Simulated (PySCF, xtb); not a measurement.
Ga(H)2(Me)(NH3) (CH₈GaN), SMILES N.[GaH2][CH3] (of its parts, which are bonded in the computed structure), neutral, multiplicity 1.

GFN2-xTB (xtb) at its own geometry gives an orbital gap of 6.92 eV and a dipole moment of 5.80 D.

Geometry optimised at B3LYP-D3(BJ)/def2-SVP. The structure was generated by enumeration; whether it is a known compound was not checked.

Problem. What does B3LYP/def2-TZVPD (PySCF) give? (The exact figures need the calculation; the answer reports its results.)

Solution. gap 6.02 eV (levels -6.90 and -0.88 eV), dipole 4.71 D.
